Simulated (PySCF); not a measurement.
CH4BrFOSi. Atoms are numbered in the order given.

```xyz
9

Si    -0.4553     0.3377     0.4835
F     -0.6323     1.8765     0.0221
Br     1.5169    -0.3748    -0.1567
O     -1.5722    -0.5930    -0.2642
C     -2.9693    -0.4599    -0.1549
H     -0.5707     0.3107     1.9577
H     -3.3182     0.4909    -0.5910
H     -3.3057    -0.5089     0.8959
H     -3.4388    -1.2880    -0.7042
```
Charge 0, spin multiplicity 1.

The structure is a stationary point at PBE0-D3(BJ)/def2-SVP. This is a generated structure with no PubChem entry under its InChIKey; it may be hypothetical. Other conformers were not sampled.

Computed with PBE/def2-TZVP in PySCF.

ESP charges are fitted to the potential on shells at 1.4 to 2.0 van der Waals radii. Atomic charges (e):

```json
[
 {"atom": "Si1", "IAO": "1.28", "ESP fit": "0.19", "Löwdin": "-0.29", "meta-Löwdin": "1.17"},
 {"atom": "F2", "IAO": "-0.51", "ESP fit": "-0.15", "Löwdin": "0.02", "meta-Löwdin": "-0.48"},
 {"atom": "Br3", "IAO": "-0.22", "ESP fit": "-0.05", "Löwdin": "0.24", "meta-Löwdin": "-0.22"},
 {"atom": "O4", "IAO": "-0.61", "ESP fit": "-0.16", "Löwdin": "0.10", "meta-Löwdin": "-0.58"},
 {"atom": "C5", "IAO": "-0.22", "ESP fit": "-0.24", "Löwdin": "-0.37", "meta-Löwdin": "-0.13"},
 {"atom": "H6", "IAO": "-0.15", "ESP fit": "0.03", "Löwdin": "-0.04", "meta-Löwdin": "-0.12"},
 {"atom": "H7", "IAO": "0.14", "ESP fit": "0.14", "Löwdin": "0.11", "meta-Löwdin": "0.12"},
 {"atom": "H8", "IAO": "0.14", "ESP fit": "0.13", "Löwdin": "0.11", "meta-Löwdin": "0.11"},
 {"atom": "H9", "IAO": "0.16", "ESP fit": "0.12", "Löwdin": "0.12", "meta-Löwdin": "0.13"}
]
```

Computed Mayer and Wiberg (Löwdin basis) orders of the bonds:
| bond | Mayer | Wiberg |
|---|---|---|
| Si1–F2 | 1.16 | 1.74 |
| Si1–Br3 | 1.22 | 1.85 |
| Si1–O4 | 1.27 | 1.63 |
| O4–C5 | 0.96 | 1.52 |
| Si1–H6 | 0.91 | 0.91 |
| C5–H7 | 0.96 | 0.94 |
| C5–H8 | 0.96 | 0.94 |
| C5–H9 | 0.96 | 0.94 |
